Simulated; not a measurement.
Reactions of `C=C[SiH3]`.

Isolated molecules relaxed with PBE0-D4/def2-TZVP; ΔE leaves out vibrations. CBS: MP2 limit from def2 TZ/QZ plus the TZ coupled-cluster correction, frozen cores. This one scheme is used for every species. DFT in def2-TZVPP. B3LYP here is the variant with VWN-RPA as its local correlation; programs differ in this. For Ge outer-core shells are correlated without core-valence functions, which leaves a few kJ/mol of doubt a bond. Scalar relativity is left out up to krypton. Each species was taken in one conformer, which may not be the lowest.

```tsv
reaction	B3LYP-D4 (kJ/mol)	ωB97X-V (kJ/mol)	PBE0-D4 (kJ/mol)
`C=C[SiH3]` + `[OH][Al]([Cl])[Cl]` → `[SiH3][O][Al]([Cl])[Cl]` + `C=C`	-109	-107	-98
`C=C[SiH3]` + `NBS` → `[SiH3]NBS` + `C=C`	-42	-41	-37
`C=C[SiH3]` + `C#C[O][GeH2][SiH3]` → `[SiH3][O][GeH2][SiH3]` + `C#CC=C`	-167	-162	-157
`C=C[SiH3]` + `[OH][GeH2][OH]` → `[OH][GeH2][O][SiH3]` + `C=C`	-106	-104	-96
`C=C[SiH3]` + `OB(O)Cl` → `C=COB(O)Cl` + SiH₄	56	58	60
`C=C[SiH3]` → `CC[SiH]`	98	97	89
`C=C[SiH3]` + `B[S][GeH3]` → `C=C[SiH2][S][GeH3]` + BH₃	34	32	35
`C=C[SiH3]` → `C[Si]C`	42	42	31
`C=C[SiH3]` + `COB(S)O[SiH3]` → `C=C[SiH2]O[SiH3]` + `COBS`	10	11	14
`C=C[SiH3]` + `[F][GeH2][O][GeH3]` → `[F][GeH2][O][SiH3]` + `C=[CH][GeH3]`	-51	-50	-50
```

Question: Give the CCSD(T)/CBS values in the same order. (Best estimate.)

Answer: Computed: -108, -44, -176, -105, 66, 98, 30, 41, 8, -55 kJ/mol.

Largest T1 diagnostic: 0.014, for `B[S][GeH3]`.

Wall-clock times of runs on species here (4 to 13 atoms): PBE0-D4/def2-TZVPP single point (25 runs), 0.45 to 10 s each on 2 to 4 threads, plus one NVIDIA H100 GPU for 2 of the runs; PBE0-D4/def2-TZVP vibrational analysis (20 runs), 3.5 s to 4 min each on 2 to 4 threads, plus one NVIDIA H100 GPU for 2 of the runs. They ran on various AMD EPYC and Arm Neoverse processors (where recorded). Some hosts and some GPUs were shared, and the program was a development build.
